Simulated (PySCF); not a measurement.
Family: icosahedral heteroboranes. Isolated molecules, 0 K electronic values unless said otherwise. Each species was relaxed from one start; no search for lower structures was made at this level. In the def2 sets, heavy atoms carry core potentials.

These are B3LYP-D3(BJ)/def2-SVPD // PBE0-D3(BJ)/def2-SVP (PySCF) values and carry that method's errors. B3LYP has the VWN-RPA correlation part, as in Gaussian. Delta-SCF ions had no search for a lower state. 

```
species          dipole moment (D)  vertical electron affinity (Delta-SCF) (eV)  HOMO–LUMO gap (eV)  vertical ionisation energy (Delta-SCF) (eV)  HOMO (eV)
---------------  -----------------  -------------------------------------------  ------------------  -------------------------------------------  ---------
NB11H12                       4.45                                            –                7.79                                            –      -8.87
SB11H11                       3.34                                            –                7.16                                            –      -9.00
SeB11H11                      4.16                                         0.46                6.75                                        10.61      -8.88
TeB11H11                      5.60                                         1.02                6.04                                        10.36      -8.67
ortho-As2B10H10               3.93                                         0.53                6.17                                        10.10      -8.36
ortho-P2B10H10                2.84                                         0.44                6.31                                        10.20      -8.43
```
